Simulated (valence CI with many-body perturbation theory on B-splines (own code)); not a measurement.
**Lr XXXI: calculated level list**

Computed by configuration interaction combined with many-body perturbation theory (CI+MBPT): five valence electrons over a frozen Dirac-Fock core [Xe] 4f14, a basis of 7 s, 7 p, 8 d, 6 f, 4 g, 1 h functions for each j, with the one-electron correlation potential Σ1 (screened to all orders), the two-electron term Σ2, the three-electron term Σ3, Breit, model QED; selected single and double excitations, second order for the rest, scaled by the run's own slope (own B-spline code, finite nucleus).

The last digits are not significant, and no measured levels were compared; by estimate large intervals hold to a few tenths of a per cent, small ones and those within an open d or f shell to about a per cent. Among the levels kept, up to 290 cm⁻¹ of a level comes from second order outside the variational space, and about a tenth of that is noise between levels of different J, which matters for small intervals. Only levels of the ground parity were solved; by the run's estimate the other parity begins above the list, which can be wrong where configurations are misplaced.

Levels 1 to 33 of 33, with energies above the lowest level, (5d3/2^4 5d5/2) J=5/2. "Leading %" is the weight of the configuration and term that name the level; weights of strongly mixed levels are sums over their largest components and can fall short, so below about 35 % the name and the second component can differ from the true leading terms, or belong to a minority configuration. In the jj column 3d3/2^4 stands for four electrons in 3d with j = 3/2. Lifetimes count E1, E2, E3, M1 and M2 decay at the calculated energies, and are blank where another channel may lead or the interval is too uncertain; long ones can be off by a factor of two.

```tsv
No.	Configuration	Term	J	E (cm⁻¹)	Leading %	g	Lifetime	Leading jj
1	5d⁵	²D	5/2	0	26	1.270		5d3/2^4 5d5/2 (98 %)
2	5d⁵	⁶S	5/2	152720	34	1.341	8.74 μs	5d3/2^3 5d5/2^2 (96 %)
3	5d⁵	⁴G	7/2	178650	31	1.174	18.1 μs	5d3/2^3 5d5/2^2 (99 %)
4	5d⁵	⁴D	3/2	181910	39	1.147	8.46 μs	5d3/2^3 5d5/2^2 (99 %)
5	5d⁵	²H	11/2	185180	45	1.103		5d3/2^3 5d5/2^2 (99 %)
6	5d⁵	²G	9/2	194480	34	1.138	6.14 ms	5d3/2^3 5d5/2^2 (98 %)
7	5d⁵	²D	5/2	201660	36	1.129	322 μs	5d3/2^3 5d5/2^2 (97 %)
8	5d⁵	⁴P	1/2	209160	37	1.754	1.34 ms	5d3/2^3 5d5/2^2 (95 %)
9	5d⁵	²F	7/2	211070	40	1.067	446 μs	5d3/2^3 5d5/2^2 (98 %)
10	5d⁵	²D	3/2	248590	63	0.802	89.3 μs	5d3/2^3 5d5/2^2 (94 %)
11	5d⁵	⁶S	5/2	329320	37	1.331	4.26 μs	5d3/2^2 5d5/2^3 (95 %)
12	5d⁵	⁴D	7/2	348910	52	1.216	7.51 μs	5d3/2^2 5d5/2^3 (99 %)
13	5d⁵	⁴G	11/2	353250	50	1.097	11.2 μs	5d3/2^2 5d5/2^3 (99 %)
14	5d⁵	⁴G	9/2	355990	63	1.148	11.2 μs	5d3/2^2 5d5/2^3 (98 %)
15	5d⁵	⁴D	1/2	362700	78	0.449	6.02 μs	5d3/2^2 5d5/2^3 (98 %)
16	5d⁵	²I	13/2	367160	100	1.074	54.8 μs	5d3/2^2 5d5/2^3 (100 %)
17	5d⁵	⁴P	3/2	368480	53	1.169	4.39 μs	5d3/2^2 5d5/2^3 (98 %)
18	5d⁵	²F	5/2	370080	42	1.020	7.86 μs	5d3/2^2 5d5/2^3 (98 %)
19	5d⁵	²H	9/2	384640	52	1.110	6.70 μs	5d3/2^2 5d5/2^3 (99 %)
20	5d⁵	²G	7/2	388280	61	0.990	21.9 μs	5d3/2^2 5d5/2^3 (99 %)
21	5d⁵	⁴F	5/2	390700	65	1.056	6.37 μs	5d3/2^2 5d5/2^3 (98 %)
22	5d⁵	²D	3/2	391620	83	0.868	16.0 μs	5d3/2^2 5d5/2^3 (94 %)
23	5d⁵	⁴P	1/2	404350	47	1.755	8.71 μs	5d3/2^2 5d5/2^3 (91 %)
24	5d⁵	²G	7/2	407190	48	1.036	12.4 μs	5d3/2^2 5d5/2^3 (98 %)
25	5d⁵	²G	9/2	425200	80	1.106	22.6 μs	5d3/2^2 5d5/2^3 (98 %)
26	5d⁵	²P	3/2	453500	74	1.187	21.0 μs	5d3/2^2 5d5/2^3 (98 %)
27	5d⁵	²D	5/2	463820	80	1.186	12.5 μs	5d3/2^2 5d5/2^3 (96 %)
28	5d⁵	⁴P	5/2	530500	34	1.251	2.77 μs	5d3/2 5d5/2^4 (97 %)
29	5d⁵	²F	7/2	551000	29	1.189	4.04 μs	5d3/2 5d5/2^4 (99 %)
30	5d⁵	⁴D	3/2	555900	31	1.014	3.26 μs	5d3/2 5d5/2^4 (98 %)
31	5d⁵	²H	11/2	557830	54	1.078	5.13 μs	5d3/2 5d5/2^4 (99 %)
32	5d⁵	²G	9/2	569910	50	1.120	5.67 μs	5d3/2 5d5/2^4 (98 %)
33	5d⁵	²D	5/2	579090	58	1.114	5.11 μs	5d3/2 5d5/2^4 (96 %)
```

The ionisation energy to 5d⁴ ³P0 of the next ion comes out as 924.17 eV (NIST: 922 ± 4 eV (theoretical)). All 33 levels together are meant to be complete up to 580220 cm⁻¹.

Timing: the calculation behind this needed 3.1 min of wall time on one thread of Arm Neoverse V2. The host was shared with other jobs.
